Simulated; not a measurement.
The cluster V2C2. Total charge 0; triplet. Geometry PBE0-D4/def2-SVP; atoms count from 1.

```tsv
atom	x (Å)	y (Å)	z (Å)
V1	-1.521	-1.131	-0.296
V2	1.401	1.042	0.273
C3	0.152	-0.241	0.632
C4	-0.032	0.331	-0.608
```

The charge 0 triplet is spin-contaminated (final ⟨S²⟩ up to 4.22, 2.00 for a pure state). The structure comes from a short search, and lower isomers may exist.

(1) Estimate the Mulliken populations from the PBE0/def2-TZVP orbitals of the program.

(2) Where does the spin sit?

(3) And the Mayer bond orders between heavy atoms (over 0.3)?

Results:

(1) 
| atom | charge (e) | spin (α − β) | d electrons |
| --- | --- | --- | --- |
| V1 | 0.21 | 4.28 | 3.69 |
| V2 | 0.59 | -2.45 | 3.72 |
| C3 | -0.40 | 0.08 | – |
| C4 | -0.40 | 0.08 | – |
Mulliken values depend strongly on the basis.

(2) Summed by element: V 1.83, C 0.17, of 2 unpaired in all. Largest on single atoms: V1 4.28, V2 -2.45, C4 0.08.

(3) V1–C3 0.49 (2.11 Å); V1–C4 0.49 (2.11 Å); V2–C3 1.33 (1.83 Å); V2–C4 1.33 (1.83 Å); C3–C4 1.33 (1.38 Å).
